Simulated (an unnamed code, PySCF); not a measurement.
Species: Be$_{2}$ (charge 0, singlet). SMILES: [Be].[Be]
Structure (B3LYP-D3(BJ)/def2-TZVP (unnamed code) minimum search):
```xyz
2

Be     0.0000     0.0000    -1.3100
Be     0.0000     0.0000     1.3100
```
Charge 0, spin multiplicity 1.

Quantity: atomisation energy (electronic, to ground-state atoms), in eV. Valence correlation only, unless marked. UHF or UKS for open shells. No spin-orbit coupling. Non-relativistic. CBS marks a two-point X^-3 extrapolation of the correlation energy; Hartree-Fock from the larger set. [CCSD(T)-MP2]/basis is that difference in the basis named.

```tsv
level	program	atomisation energy (eV)	minus last row
HF/6-31G*	unnamed code	-0.21	-0.29
HF/def2-TZVPP	unnamed code	-0.24	-0.32
revPBE/def2-TZVPD	unnamed code	0.32	0.24
TPSS-D3(BJ)/def2-TZVPD	PySCF + dftd3	0.40	0.32
TPSS-D4/def2-TZVPD	PySCF + dftd4	0.41	0.33
HSE06/def2-TZVPD	unnamed code	0.29	0.21
CAM-B3LYP/def2-TZVPD	unnamed code	0.04	-0.04
LC-wPBE-D3(BJ)/def2-TZVPD	unnamed code + dftd3	0.13	0.05
PBE-QIDH/def2-TZVPD	unnamed code	0.12	0.04
RI-MP2/CBS(def2-TZVPPD,def2-QZVPPD)	unnamed code	0.06	-0.02
SCS-MP2/6-31G*	unnamed code	-0.06	-0.14
CCSD/def2-QZVPPD	unnamed code	-0.04	-0.12
CCSDT/def2-SVP	unnamed code	-0.15	-0.23
RI-MP2/CBS(def2-TZVPP,def2-QZVPP)+[CCSD(T)-MP2]/def2-SVP	unnamed code	0.00	-0.08
CCSD(T)/CBS(def2-TZVPPD,def2-QZVPPD)	unnamed code	0.08	0.00
```

The Hartree-Fock reference is unstable (checked in the largest basis), which strains HF and MP2. The T1 diagnostic of CCSD in the largest basis is 0.026, which is high, so the coupled-cluster rows are less sure than usual.
